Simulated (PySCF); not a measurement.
Isomers of C6H10F2, mass 120.075 u with the commonest isotopes. Method used: PBE0/def2-SVPD in PySCF (dipole) on a GFN2-xTB geometry, gas phase. One conformer each, none proved a minimum here; rigid rotors.

Question: Order these by rotational constant C, smallest first.
A. `[CH3:1][CH2:2]/[C:3]([CH3:4])=[CH:5]\[CH:6]([F:7])[F:8]` with C1–C2–C3–C4 96°, C3–C5–C6–F7 91°
B. `[CH2:1]=[C:2]([CH3:3])[CH2:4][C:5]([CH3:6])([F:7])[F:8]` with C1–C2–C4–C5 -100°, C2–C4–C5–C6 53°
C. `[CH2:1]=[CH:2][CH2:3][C@@H:4]([F:5])[C@H:6]([CH3:7])[F:8]` with C1–C2–C3–C4 120°, C2–C3–C4–F5 65°, C3–C4–C6–C7 180°

Answer: C (921.9 MHz), A (1007 MHz), B (1254 MHz).

Question: Order these by rotational constant B, smallest first.
A. `[CH3:1][CH2:2]/[C:3]([CH3:4])=[CH:5]/[CH:6]([F:7])[F:8]` with C1–C2–C3–C4 -69°, C3–C5–C6–F7 69°
B. `[CH2:1]=[C:2]([CH3:3])[CH2:4][C:5]([CH3:6])([F:7])[F:8]` with C1–C2–C4–C5 -100°, C2–C4–C5–C6 53°
C. `[CH3:1][CH2:2]/[C:3]([CH3:4])=[CH:5]\[CH:6]([F:7])[F:8]` with C1–C2–C3–C4 96°, C3–C5–C6–F7 91°
D. `[CH2:1]=[CH:2][CH2:3][C@@H:4]([F:5])[C@H:6]([CH3:7])[F:8]` with C1–C2–C3–C4 120°, C2–C3–C4–F5 65°, C3–C4–C6–C7 180°

Answer: A (1009 MHz), D (1128 MHz), C (1280 MHz), B (1409 MHz).

Question: Order these by rotational constant A, smallest first.
A. `[CH2:1]=[CH:2][CH2:3][C@@H:4]([F:5])[C@H:6]([CH3:7])[F:8]` with C1–C2–C3–C4 120°, C2–C3–C4–F5 65°, C3–C4–C6–C7 180°
B. `[CH3:1][CH2:2]/[C:3]([CH3:4])=[CH:5]/[CH:6]([F:7])[F:8]` with C1–C2–C3–C4 -69°, C3–C5–C6–F7 69°
C. `[CH3:1][CH2:2]/[C:3]([CH3:4])=[CH:5]\[CH:6]([F:7])[F:8]` with C1–C2–C3–C4 96°, C3–C5–C6–F7 91°
D. `[CH2:1]=[C:2]([CH3:3])[CH2:4][C:5]([CH3:6])([F:7])[F:8]` with C1–C2–C4–C5 -100°, C2–C4–C5–C6 53°

Answer: C (2899 MHz), D (3213 MHz), A (3575 MHz), B (3856 MHz).

```
                SMILES  point group  Ia (u·Å²)  Ib (u·Å²)  Ic (u·Å²)      κ  μa (D)  μb (D)  μc (D)
C=CC[C@@H](F)[C@H](C)F           C1     141.35     447.97     548.19  -0.84    0.22    0.12    0.09
       CC/C(C)=C/C(F)F           C1     131.08     500.98     542.33  -0.95    2.78    0.37    1.35
       C=C(C)CC(C)(F)F           C1     157.31     358.65     403.15  -0.84    1.76    1.12    0.40
       CC/C(C)=C\C(F)F           C1     174.32     394.97     501.64  -0.71    3.11    0.29    0.86
```

Cost: 4 timed runs behind this (TDDFT PBE0/def2-SVPD; inputs of 18 atoms) took 47 to 56 s of wall time each, on one thread of Arm Neoverse V1 or Intel Xeon Platinum 8488C. The hosts were shared, so the times are rough.
